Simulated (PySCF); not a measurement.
C$_{2}$H$_{9}$BS, charge -1, doublet, at the geometry of the source list (a state made from the parent by changing its charge; the spin is typed, not shown lowest) (in this run its highest filled SCF level lies above zero, so its values depend strongly on the basis, on diffuse functions most of all); CCSD(T)/STO-3G in PySCF.

PySCF was given this input:
```python
from pyscf import gto, scf, cc

mol = gto.Mole()
mol.atom = '''
    B     1.347300    0.346400    1.036100
    H     1.996000   -0.598900    1.339400
    H     1.673400    0.859200    0.013600
    H     1.162400    1.104200    1.928700
    C    -0.105900   -1.393400   -0.817700
    S    -0.439800   -0.406200    0.674000
    C    -1.266400    1.007500   -0.120200
    H     0.463000   -0.798500   -1.525900
    H    -1.044800   -1.725200   -1.249300
    H     0.483100   -2.249000   -0.504200
    H    -0.617800    1.422700   -0.885800
    H    -1.438400    1.748800    0.653300
    H    -2.212000    0.682500   -0.542000
'''
mol.basis = 'sto-3g'
mol.charge = -1
mol.spin = 1
mol.verbose = 4
mol.build()

mf = scf.UHF(mol)
mf.kernel()

mycc = cc.CCSD(mf, frozen=7)
mycc.kernel()
et = mycc.ccsd_t()
print('E(CCSD(T)) = %.10f' % (mycc.e_tot + et))
```

Predict the main parts of the log of this PySCF run.


```
PySCF version 2.14.0

[INPUT] verbose = 4
[INPUT] num. atoms = 13
[INPUT] num. electrons = 43
[INPUT] charge = -1
[INPUT] spin (= nelec alpha-beta = 2S) = 1
[INPUT] symmetry False subgroup None
[INPUT] Mole.unit = angstrom
[INPUT] Symbol           X                Y                Z      unit          X                Y                Z       unit  Magmom
[INPUT]  1 B      1.347300000000   0.346400000000   1.036100000000 AA    2.546028007627   0.654601129549   1.957945237662 Bohr   0.0
[INPUT]  2 H      1.996000000000  -0.598900000000   1.339400000000 AA    3.771893344632  -1.131756976002   2.531099171242 Bohr   0.0
[INPUT]  3 H      1.673400000000   0.859200000000   0.013600000000 AA    3.162267696847   1.623652686226   0.025700275294 Bohr   0.0
[INPUT]  4 H      1.162400000000   1.104200000000   1.928700000000 AA    2.196617647194   2.086635586745   3.644714776449 Bohr   0.0
[INPUT]  5 C     -0.105900000000  -1.393400000000  -0.817700000000 AA   -0.200121996591  -2.633144381969  -1.545229052057 Bohr   0.0
[INPUT]  6 S     -0.439800000000  -0.406200000000   0.674000000000 AA   -0.831101549584  -0.767606751798   1.273675407957 Bohr   0.0
[INPUT]  7 C     -1.266400000000   1.007500000000  -0.120200000000 AA   -2.393149164149   1.903899070499  -0.227145080173 Bohr   0.0
[INPUT]  8 H      0.463000000000  -0.798500000000  -1.525900000000 AA    0.874943195674  -1.508946310465  -2.883533093474 Bohr   0.0
[INPUT]  9 H     -1.044800000000  -1.725200000000  -1.249300000000 AA   -1.974385854946  -3.260155510100  -2.360834847419 Bohr   0.0
[INPUT] 10 H      0.483100000000  -2.249000000000  -0.504200000000 AA    0.912926690777  -4.249994054147  -0.952799912006 Bohr   0.0
[INPUT] 11 H     -0.617800000000   1.422700000000  -0.885800000000 AA   -1.167472799756   2.688513357419  -1.673919401140 Bohr   0.0
[INPUT] 12 H     -1.438400000000   1.748800000000   0.653300000000 AA   -2.718182057574   3.304753046639   1.234558077178 Bohr   0.0
[INPUT] 13 H     -2.212000000000   0.682500000000  -0.542000000000 AA   -4.180074187538   1.289738080016  -1.024231559514 Bohr   0.0

nuclear repulsion = 173.778849653928
number of shells = 23
number of NR pGTOs = 99
number of NR cGTOs = 33
basis = sto-3g
ecp = {}

******** <class 'pyscf.scf.uhf.UHF'> ********
method = UHF
initial guess = minao
damping factor = 0
level_shift factor = 0
DIIS = <class 'pyscf.scf.diis.CDIIS'>
diis_start_cycle = 1
diis_space = 8
diis_damp = 0
SCF conv_tol = 1e-09
SCF conv_tol_grad = None
SCF max_cycles = 50
direct_scf = True
direct_scf_tol = 1e-13
number electrons alpha = 22  beta = 21
Set gradient conv threshold to 3.16228e-05
init E= -497.658236473148

cycle= 1 E= -497.21771418446  delta_E= 0.441  |g|= 0.234  |ddm|= 3.17
cycle= 2 E= -497.27117801369  delta_E= -0.0535  |g|= 0.0512  |ddm|= 0.459
cycle= 3 E= -497.27461660767  delta_E= -0.00344  |g|= 0.0162  |ddm|= 0.138
cycle= 4 E= -497.275097445507  delta_E= -0.000481  |g|= 0.00651  |ddm|= 0.0607
cycle= 5 E= -497.275200771151  delta_E= -0.000103  |g|= 0.00271  |ddm|= 0.0292
cycle= 6 E= -497.275220058345  delta_E= -1.93e-05  |g|= 0.000852  |ddm|= 0.0139
cycle= 7 E= -497.27522210902  delta_E= -2.05e-06  |g|= 0.000446  |ddm|= 0.00509
cycle= 8 E= -497.275222851832  delta_E= -7.43e-07  |g|= 0.000405  |ddm|= 0.00295
cycle= 9 E= -497.27522385907  delta_E= -1.01e-06  |g|= 0.000432  |ddm|= 0.00416
cycle= 10 E= -497.275222208667  delta_E= 1.65e-06  |g|= 0.000395  |ddm|= 0.007
cycle= 11 E= -497.275217103526  delta_E= 5.11e-06  |g|= 0.000176  |ddm|= 0.0337
cycle= 12 E= -497.275216284685  delta_E= 8.19e-07  |g|= 5.47e-05  |ddm|= 0.0174
cycle= 13 E= -497.275216268739  delta_E= 1.59e-08  |g|= 1.87e-05  |ddm|= 0.0029
cycle= 14 E= -497.275216269154  delta_E= -4.15e-10  |g|= 8.04e-06  |ddm|= 0.000371
Extra cycle  E= -497.27521626925  delta_E= -9.62e-11  |g|= 5.19e-06  |ddm|= 1.76e-05
converged SCF energy = -497.27521626925  <S^2> = 0.77734921  2S+1 = 2.0271647

******** <class 'pyscf.cc.uccsd.UCCSD'> ********
CC2 = 0
CCSD nocc = (np.int64(15), np.int64(14)), nmo = (26, 26)
frozen orbitals 7
max_cycle = 50
direct = 0
conv_tol = 1e-07
conv_tol_normt = 1e-06
diis_space = 6
diis_start_cycle = 0
diis_start_energy_diff = 1e+09
Init t2, MP2 energy = -0.170577569236413
Init E_corr(UCCSD) = -0.170577569262354
cycle = 1  E_corr(UCCSD) = -0.211466410713814  dE = -0.0408888415  norm(t1,t2) = 0.081228
cycle = 2  E_corr(UCCSD) = -0.224895483962875  dE = -0.0134290732  norm(t1,t2) = 0.0342438
cycle = 3  E_corr(UCCSD) = -0.234105998622192  dE = -0.00921051466  norm(t1,t2) = 0.0168057
cycle = 4  E_corr(UCCSD) = -0.233977019688137  dE = 0.000128978934  norm(t1,t2) = 0.00401407
cycle = 5  E_corr(UCCSD) = -0.233993440901232  dE = -1.64212131e-05  norm(t1,t2) = 0.00111054
cycle = 6  E_corr(UCCSD) = -0.233989686079494  dE = 3.75482174e-06  norm(t1,t2) = 0.000654764
cycle = 7  E_corr(UCCSD) = -0.233982298661825  dE = 7.38741767e-06  norm(t1,t2) = 0.000507529
cycle = 8  E_corr(UCCSD) = -0.233988176949891  dE = -5.87828807e-06  norm(t1,t2) = 0.000424925
cycle = 9  E_corr(UCCSD) = -0.233999193136972  dE = -1.10161871e-05  norm(t1,t2) = 0.00031736
cycle = 10  E_corr(UCCSD) = -0.233996193569327  dE = 2.99956765e-06  norm(t1,t2) = 0.000146188
cycle = 11  E_corr(UCCSD) = -0.233991529520697  dE = 4.66404863e-06  norm(t1,t2) = 5.76266e-05
cycle = 12  E_corr(UCCSD) = -0.233990307382799  dE = 1.2221379e-06  norm(t1,t2) = 2.1087e-05
cycle = 13  E_corr(UCCSD) = -0.233990256803386  dE = 5.0579413e-08  norm(t1,t2) = 1.1265e-05
cycle = 14  E_corr(UCCSD) = -0.233990282627151  dE = -2.58237644e-08  norm(t1,t2) = 6.75758e-06
cycle = 15  E_corr(UCCSD) = -0.233990243649981  dE = 3.89771697e-08  norm(t1,t2) = 3.4419e-06
cycle = 16  E_corr(UCCSD) = -0.233990209368437  dE = 3.42815438e-08  norm(t1,t2) = 1.92004e-06
cycle = 17  E_corr(UCCSD) = -0.2339902127842  dE = -3.41576242e-09  norm(t1,t2) = 1.32011e-06
cycle = 18  E_corr(UCCSD) = -0.233990228656668  dE = -1.5872468e-08  norm(t1,t2) = 1.09275e-06
cycle = 19  E_corr(UCCSD) = -0.233990238102467  dE = -9.44579945e-09  norm(t1,t2) = 9.1676e-07
UCCSD converged
E(UCCSD) = -497.5092065073529  E_corr = -0.2339902381024671
UCCSD(T) correction = -0.00193020051137285
E(CCSD(T)) = -497.5111367079
```
